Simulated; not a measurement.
H4BCl2N (SMILES ClBCl.N), singlet, at a GFN2-xTB geometry, with bond 7-5 at 1.8 times its length; SC-NEVPT2/6-31G, CASSCF(2,4).

The program was given this input:
Input:
```yaml
crystal:
  periodic: [false, false, false]
  atoms:
    - {symbol: B, position_ang: [0.54415055, 0.22037604, -0.15024044]}
    - {symbol: H, position_ang: [1.53880737, 0.84921353, -0.23333101]}
    - {symbol: Cl, position_ang: [0.36035092, -0.62582932, 1.45864220]}
    - {symbol: Cl, position_ang: [-0.94336372, 1.15815361, -0.64644977]}
    - {symbol: N, position_ang: [0.57009504, -1.02169358, -1.21891357]}
    - {symbol: H, position_ang: [-0.31009778, -1.52499588, -1.10032608]}
    - {symbol: H, position_ang: [1.96339883, -2.15730913, -0.85361352]}
    - {symbol: H, position_ang: [0.62693727, -0.67116462, -2.17404802]}
basis:
  gaussian:
    orbitals: 6-31G
magnetization: {spin_polarized: false}
correlation: {method: sc_nevpt2, electrons: all, active_space: {window: {electrons: 2, orbitals: 4}}}
```

It wrote (shortened):

```
Functional definition: HF
666 factors; integrals over basis functions are off by at most 2.1e-4 eV
mean field evaluation 1: about -27217.4043 eV, gradient 2.3e1 eV
mean field evaluation 2: about -27217.4058 eV, gradient 2.3e1 eV
mean field evaluation 4: about -27219.3389 eV, gradient 3.0e0 eV
mean field evaluation 8: about -27219.3886 eV, gradient 5.1e-2 eV
mean field -27219.38860422 eV, -1000.2940812408 hartree, gradient 3.2e-6 eV, S^2 0.000000; 0 other end points of the search recorded, 0 dependent functions left out; unrestricted orbitals would lower it
reference -27219.38860422 eV, -1000.2940812408 hartree; 25, 25 occupied and 27, 27 virtual orbitals, 666 factors
state -27220.98588509 eV, -1000.3527802300 hartree
state -27220.98588509 eV, -1000.3527802300 hartree; corrected -27227.62959101 eV, -1000.5969319196 hartree
Total energy: -27227.62959101 eV, -1000.5969319196 hartree
```
